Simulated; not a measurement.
Reactions of CH₅FOSiTe, SMILES `OC[Te][SiH2]F`.

Program: an electronic-structure code. Geometries: PBE0-D4/def2-TZVP. ΔE: electronic, gas phase. CCSD(T)/CBS adds triple-zeta CCSD(T) − MP2 to the extrapolated MP2 energy (def2 sets, frozen cores). This one scheme is used for every species. DFT in def2-TZVPP. def2 core potentials past Kr. For Ge, Te outer-core shells are correlated without core-valence functions, which leaves a few kJ/mol of doubt a bond. Scalar relativity is left out up to krypton. Each species was taken in one conformer, which may not be the lowest.

| reaction | CCSD(T)/CBS(def2) (kJ/mol) |
| --- | --- |
| `OC[Te][SiH2]F` + `NCF` → `FCN[SiH2]F` + `OC[TeH]` | -2 |
| `OC[Te][SiH2]F` + `O[SiH3]` → `OCO[SiH3]` + `F[SiH2][TeH]` | ? |
| `OC[Te][SiH2]F` + GeH₄ → `OC[Te][GeH3]` + `F[SiH3]` | ? |
| `OC[Te][SiH2]F` + `[NH2][AlH2]` → `OC[NH][AlH2]` + `F[SiH2][TeH]` | 14 |
| `OC[Te][SiH2]F` + `N=CF` → `F/C=N/[SiH2]F` + `OC[TeH]` | -4 |
| `OC[Te][SiH2]F` + H₂ → `F[SiH2][TeH]` + CH₃OH | -47 |
| `OC[Te][SiH2]F` + `O[Si](O)(O)O` → `O[Si](O)(O)O[SiH2]F` + `OC[TeH]` | -66 |
| `OC[Te][SiH2]F` → `C[Si](O)(F)[TeH]` | -255 |
| `OC[Te][SiH2]F` + `O[SiH](F)S` → `O[SiH](F)S[SiH2]F` + `OC[TeH]` | ? |

Fill in the missing values. (An estimate is asked.)

The calculation gave: `OC[Te][SiH2]F` + `O[SiH3]` → `OCO[SiH3]` + `F[SiH2][TeH]`: +25.6 kJ/mol; `OC[Te][SiH2]F` + GeH₄ → `OC[Te][GeH3]` + `F[SiH3]`: -1.6 kJ/mol; `OC[Te][SiH2]F` + `O[SiH](F)S` → `O[SiH](F)S[SiH2]F` + `OC[TeH]`: -10.7 kJ/mol.

Largest T1 diagnostic: 0.013, for `F/C=N/[SiH2]F`.

Wall-clock times of runs on species here (2 to 12 atoms): PBE0-D4/def2-TZVPP single point (21 runs), 0.05 to 20 s each on 2 to 4 threads, plus one NVIDIA H100 GPU for one of the runs; PBE0-D4/def2-TZVP vibrational analysis (16 runs), 0.15 s to 4.1 min each on 2 to 4 threads. They ran on various AMD EPYC, Arm Neoverse and Intel Xeon processors (where recorded). Some hosts and some GPUs were shared, and the program was a development build.
